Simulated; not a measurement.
Ligand exchange: C2H5ClSn + C4H11N → C2H7NSn + C4H9Cl

Species: C2H5ClSn `C[CH2][Sn][Cl]`, singlet; C4H11N (tert-butylamine) `CC(C)(C)N`, singlet; C2H7NSn `C[CH2][Sn][NH2]`, singlet; C4H9Cl (2-chloro-2-methylpropane) `CC(C)(C)Cl`, singlet. The partners trade Cl for NH2: Sn–Cl and C–NH2 bonds give way to Sn–NH2 and C–Cl.

Shapes, held fixed at every level: PBE0-D4/def2-TZVP. Flexible molecules stand in one conformer, not always the lowest. Programs: an electronic-structure code. The zero-point and thermal change to 298 K, harmonic and unscaled (PBE0-D4/def2-TZVP), is -4.5 kJ/mol.

| level | kind | ΔH(298 K) (kJ/mol) | less CCSD(T)/def2-TZVPP |
| --- | --- | --- | --- |
| PBE-D4/def2-TZVPP | GGA | +68.0 | +0.9 |
| BHLYP-D4/def2-TZVPP | global hybrid | +80.6 | +13.5 |
| PBE0-D4/def2-TZVPP | global hybrid | +75.3 | +8.2 |
| r2SCAN0-D4/def2-TZVPP | global hybrid | +75.7 | +8.6 |
| MP2/def2-SVP | perturbation theory | +76.7 | +9.6 |
| MP2/def2-TZVPP | perturbation theory | +64.6 | -2.5 |
| CCSD(T)/def2-TZVPP | coupled cluster or CI | +67.1 | 0.0 |

The highest level, CCSD(T)/def2-TZVPP, gives ΔH(298 K) = +67.1 kJ/mol; the levels span +64.6 to +80.6. The column of differences is taken from that level and isn't an error. No measured value is set beside it here. For atoms past krypton def2 sets carry core potentials with scalar relativity. Correlated rows may include outer-core shells of Sn, which these sets cover unevenly.

Timing: 28 timed runs behind this (inputs of 9 to 16 atoms) took 2 s to 10 min of wall time each (median 5.1 s), on 4 threads of various Arm Neoverse and Intel Xeon processors (where recorded). Among them: PBE-D4/def2-TZVPP single point (4 runs), 2 to 4.4 s each; CCSD(T)/def2-TZVPP single point (4 runs), 2.1 to 10 min each. The times give a sense of scale, and aren't a controlled comparison. Some hosts were shared, so the times are rough. The program was a development build.
